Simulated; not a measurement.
Rn9+, 77 electrons, occupied as [Xe] 4f14 5d9.

All-electron calculation, Dirac Kohn-Sham, relativistic LDA (MacDonald-Vosko exchange, VWN5 correlation), spin-unpolarised, spherical densities, finite nucleus; open shells fill j = l - 1/2 first; Fermi nuclear charge, rms radius 5.6915 fm. Program: a radial shooting solver on a logarithmic mesh with Libxc functionals.

Energy parts (hartree):
part                       energy
total                 -23526.2361
kinetic                27746.8350
electron-nucleus      -59521.5731
Hartree                 8602.7012
exchange-correlation    -354.1992

Orbitals (lengths in bohr, moments of r in powers of bohr; r(max) is where P^2 peaks):
| orbital | occ. | eigenvalue (hartree) | r(max) |
|---|---|---|---|
| 1s1/2 | 2 | -3592.126 | 0.009179 |
| 2s1/2 | 2 | -658.1472 | 0.05392 |
| 2p1/2 | 2 | -634.1412 | 0.03907 |
| 2p3/2 | 4 | -534.5418 | 0.04722 |
| 3s1/2 | 2 | -165.0617 | 0.1517 |
| 3p1/2 | 2 | -154.0296 | 0.1408 |
| 3p3/2 | 4 | -131.4738 | 0.1572 |
| 3d3/2 | 4 | -113.3613 | 0.1214 |
| 3d5/2 | 6 | -108.6077 | 0.1258 |
| 4s1/2 | 2 | -42.89244 | 0.3391 |
| 4p1/2 | 2 | -38.00221 | 0.3355 |
| 4p3/2 | 4 | -32.31460 | 0.3682 |
| 4d3/2 | 4 | -24.33655 | 0.3573 |
| 4d5/2 | 6 | -23.26968 | 0.3670 |
| 4f5/2 | 6 | -12.80299 | 0.3180 |
| 4f7/2 | 8 | -12.54334 | 0.3223 |
| 5s1/2 | 2 | -11.94397 | 0.7201 |
| 5p1/2 | 2 | -10.14351 | 0.7467 |
| 5p3/2 | 4 | -8.90860 | 0.8187 |
| 5d3/2 | 4 | -6.25735 | 0.9058 |
| 5d5/2 | 5 | -6.07537 | 0.9303 |

The highest occupied level is 5d5/2 at -165.32 eV. Summed over all electrons, <r^2> = 23.25 bohr^2, which gives a Langevin (diamagnetic) susceptibility term of -18.4 x 10^-6 cm^3/mol. For comparison, the ionisation energy in NIST's Atomic Spectra Database is 174 eV (theoretical). In exact Kohn-Sham theory the highest level is minus the ionisation energy, but local and semilocal functionals leave it too shallow, through self-interaction and a potential that decays too fast; potentials with the right tail come closer. The electron density at the nucleus is 3.697e+06 e/bohr^3.

Beside tabulated values, note that spin-unpolarised runs miss the spin-polarisation part of the exchange energy of open shells.

Time and hardware: the run behind this took 0.16 s of wall time on one thread (processor not recorded).
